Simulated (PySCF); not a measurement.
# Electron correlation in At⁻ (astatine, charge -1)

[Rn], closed-shell 1S. Computed with PySCF 2.14 in aug-cc-pVQZ-PP with one added diffuse shell each of s, p, d, f, g type with ECP60MDF (8s8p6d4f3g, 117 functions), with scalar relativity through the core potential. Frozen: 5s2 5p6 5d10; 8 electrons correlated.

MP2 pair energies summed by pair of shells (mhartree):

```
 pair   energy  share (%)
6p-6p  -105.92       70.0
6s-6p   -39.03       25.8
6s-6s    -6.44        4.3
```

Total MP2 correlation energy: -151.39 mhartree.

Same-spin part -34.51 and opposite-spin part -116.88 mhartree; SCS-MP2 scales them by 1/3 and 6/5 to -151.76 mhartree.
